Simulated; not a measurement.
Correlation energies from several functionals, in hartree. Species: Be2+ [He]; Fr84+ [He] 2s1. Method: non-relativistic Kohn-Sham, exchange-only LDA, spin-polarised, spherical densities, point nucleus; computed with a radial shooting solver on a logarithmic mesh with Libxc functionals. Every spin shell is full or empty, so the densities are truly spherical. Functionals are evaluated on that one density, not self-consistently.

functional       Be2+      Fr84+
PW92         -0.14954   -0.40845
VWN5         -0.15033   -0.40894
Wigner       -0.10414   -0.12001
Chachiyo     -0.14631   -0.40585
PBE         -0.045548  -0.058691
P86         -0.047922   -0.35256
PW91        -0.052961  -0.099347
revTPSS     -0.049114  -0.059072
SCAN        -0.041471  -0.063621
r2SCAN      -0.041471  -0.063768
B95         -0.055536   -0.14423

Of two timed runs behind this, the shorter took 0.09 s of wall time and the longer 0.11 s, on one thread (processor not recorded).
